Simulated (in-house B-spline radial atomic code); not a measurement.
Inner levels of plutonium as electrons are removed. A shift is the extra binding of the orbital against the neutral atom ([Rn] 5f6 7s2). Computed with an all-electron radial atomic-structure program (B-spline basis): non-relativistic Hartree-Fock, average of the configuration, point nuclei.

This level leaves out relativity, spin-orbit splitting included, which matters for heavy ions.

```csv
ion,configuration,shift of 2p (eV),shift of 4d (eV),shift of 2s (eV),radius of 2p (bohr),radius of 4d (bohr),radius of 2s (bohr),Σ<r²> (bohr²)
Pu30+,[Kr] 4d10 4f14 5s2 5p2,853.46,800.33,851.48,0.056717,0.34336,0.067213,6.6374
Pu31+,[Kr] 4d10 4f14 5s2 5p1,899.41,841.5,897.15,0.056715,0.34287,0.067211,6.0974
Pu32+,[Kr] 4d10 4f14 5s2,945.96,883.1,943.41,0.056712,0.34237,0.067208,5.5701
Pu33+,[Kr] 4d10 4f14 5s1,993.19,925.61,990.05,0.05671,0.34184,0.067207,5.0711
Pu34+,[Kr] 4d10 4f14,1040.98,968.52,1037.23,0.056708,0.3413,0.067207,4.5829
Pu35+,[Kr] 4d10 4f13,1117.97,1031.86,1114.52,0.05671,0.33919,0.067208,4.4031
Pu36+,[Kr] 4d10 4f12,1196.44,1096.06,1193.31,0.056712,0.3371,0.06721,4.2297
Pu37+,[Kr] 4d10 4f11,1276.39,1161.13,1273.57,0.056714,0.33501,0.067212,4.0626
Pu38+,[Kr] 4d10 4f10,1357.81,1227.06,1355.32,0.056717,0.33293,0.067214,3.9012
Pu39+,[Kr] 4d10 4f9,1440.7,1293.83,1438.53,0.056719,0.33087,0.067216,3.7454
```

Run times: 11 timed runs behind this took 0.05 to 0.13 s of wall time each (median 0.1 s), on one thread (processor not recorded).
